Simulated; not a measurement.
The gradient vanishes at this geometry of C4B2.

```xyz
6

B      1.2199     0.0000     0.0817
C      0.6290     1.3003    -0.0853
C     -0.6290     1.3003     0.0853
B     -1.2199     0.0000    -0.0817
C     -0.6290    -1.3003     0.0853
C      0.6290    -1.3003    -0.0853
```
Charge 0, spin multiplicity 1.

Task: Minimum or saddle, according to PBE0-D3(BJ)/def2-TZVP, restricted as run?

Result: Saddle of order 2, 239i, 226i cm⁻¹. Modes (cm⁻¹): 239i, 226i, 195, 366, 433, 504, 1028, 1052, 1348, 1455, 1703, 1842. The lowest imaginary mode moves mainly C2, C3, C6, C5, B4. Stepping along it and relaxing lowers the energy by 1.93 kcal/mol: the network is kept, and the end is three-dimensional, 6 bonds (2 B with 2 neighbours, 4 C with 2 neighbours), SMILES B1=C=C=BC#C1 (that point against this one: sorted bond angles differing by up to 18°), and the point group is then Ci (minimum). The finite-difference Hessian keeps the D3 coordination weights fixed. Another start of this set ends 24.7 kcal/mol lower than the final point (planar, 9 bonds (1 B with 3 neighbours, 1 B with 5 neighbours, 2 C with 2 neighbours, 2 C with 3 neighbours); C2v). The multiplicity was held at 1; other spin states were not compared, and one may lie lower.
